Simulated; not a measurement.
Coupled-cluster diagnostics for the cluster ReC₆⁻.

Geometry of the singlet (B3LYP-D4/def2-SVPD):

```
atom   x (Å)   y (Å)   z (Å)
 Re1  -1.195   0.469   1.475
  C2  -0.677   0.383  -1.094
  C3   1.177  -0.518  -0.575
  C4   0.430  -0.290   1.443
  C5  -1.667   0.802  -0.296
  C6   0.424  -0.102  -1.603
  C7   1.507  -0.744   0.649
```

In the def2 sets Re takes a core potential; there is no spin–orbit coupling. Correlated methods freeze 6 core orbitals; core or outer-core shells of Re are correlated, in sets that lack core-valence functions. The structure comes from a short search, and lower isomers may exist.

(1) Estimate the CCSD(T) correlation energy, the shares of MP2 and (T), T1 and the reference's ⟨S²⟩ for: charge -1, singlet, own geometry in def2-SVPD; and the rough time on 4 threads of Arm Neoverse N1 on a shared host.

Answers

(1) 
```csv
state,basis,correlation (eV),MP2 share (%),(T) share (%),T1,⟨S²⟩ (pure),wall time,remarks
"charge -1, singlet, own geometry",def2-SVPD,-34.544,98.4,7.5,0.052,0.00 (0.00),2 min,"large T1, restricted SCF unstable"
```
Customary marks for T1 are 0.02 (closed shells), 0.045 (open shells) and about 0.05 (3d metals). T1 exceeds 0.02 in 1 of 1 rows and 0.045 in 1; the higher it lies, the less the single-reference result can be trusted.
